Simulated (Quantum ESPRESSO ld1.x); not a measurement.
All-electron atom: Md94+ in [He] 2s2 2p3. Calculated with ld1.x of Quantum ESPRESSO 7.5: Dirac Kohn-Sham, relativistic LDA (MacDonald-Vosko exchange, VWN5 correlation), spin-unpolarised, spherical densities, point nucleus; open shells fill j = l - 1/2 first.

Radial electron density D(r) = 4 pi r^2 rho(r):

```
   r/bohr * D(r) (the largest magnitude, 155, reaches the edge; | marks zero)
0.0009349 |           *
 0.001151 |               *
 0.001429 |                   *
 0.001759 |                       *
 0.002165 |                             *
 0.002688 |                                   *
 0.003309 |                                         *
 0.004074 |                                               *
 0.005016 |                                                   *
 0.006225 |                                                      *
 0.007665 |                                                      *
 0.009437 |                                                   *
  0.01171 |                                              *
  0.01442 |                                       *
  0.01775 |                                   *
  0.02204 |                                 *
  0.02713 |                                  *
   0.0334 |                                    *
  0.04146 |                                  *
  0.05104 |                           *
  0.06284 |                 *
  0.07799 |       *
  0.09603 |  *
   0.1182 |*
   0.1467 *
   0.1807 *
   0.2224 *
```

D(r) has 2 maxima, at r = 0.00691, 0.0345 bohr, and minima at 0.0219 bohr, inside which lie 2.51 electrons.

Timing: the calculation behind this took 0.57 s of wall time on one thread of Intel Xeon at 2.6 GHz. The host was shared with other jobs, which can slow a run.
